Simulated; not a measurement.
Input (RI-MP2/def2-TZVPPD):
A basis named .json is the Basis Set Exchange file of that set.

Input:
```yaml
crystal:
  periodic: [false, false, false]
  atoms:
    - {symbol: Mo, position_ang: [0.07138321, -0.05643919, -0.08448707]}
    - {symbol: O, position_ang: [-1.29345374, -1.13831181, -0.01304596]}
    - {symbol: O, position_ang: [-0.20625833, 1.48595911, -0.84754326]}
    - {symbol: O, position_ang: [1.12495018, -0.05134153, 1.30414634]}
basis:
  gaussian:
    orbitals: def2-TZVPPD.json
    fitting: {mean_field: def2-universal-jkfit, correlation: def2-TZVPPD-RIFIT.json}
total_charge: -1
magnetization: {spin_polarized: true, initial_magnetization: 1}
correlation: {method: mp2, electrons: outside_noble_gas}
```

Output:

```
Functional definition: HF
integrals: 0.13 GiB planned
486 factors; integrals over basis functions are off by at most 1.2e0 eV
452 factors; integrals over basis functions are off by at most 1.3e0 eV
mean field: 0.49 GiB planned
mean field evaluation 1: about -7941.5700 eV, gradient 5.4e1 eV
mean field evaluation 2: about -7919.7194 eV, gradient 1.0e2 eV
mean field evaluation 4: about -7954.0238 eV, gradient 1.9e0 eV
mean field evaluation 8: about -7954.1608 eV, gradient 4.7e-1 eV
mean field evaluation 16: about -7953.9097 eV, gradient 1.8e0 eV
mean field evaluation 32: about -7954.2060 eV, gradient 3.7e-1 eV
mean field -7954.21045992 eV, -292.3118428446 hartree, gradient 2.0e-6 eV, S^2 0.962690; 4 other end points of the search recorded, 0 dependent functions left out
7 core orbitals not correlated
reference -7954.21045992 eV, -292.3118428446 hartree; 13, 12 occupied and 156, 157 virtual orbitals, 452 factors
second order -27.59988420 eV of doubles, -0.00000000 eV of singles
Total energy: -7981.81034412 eV, -293.3261198811 hartree
```

The spin state was set by rule; other spins were not relaxed.

The determinant is spin-contaminated: <S^2> is 0.96 against 0.75 for a pure state.
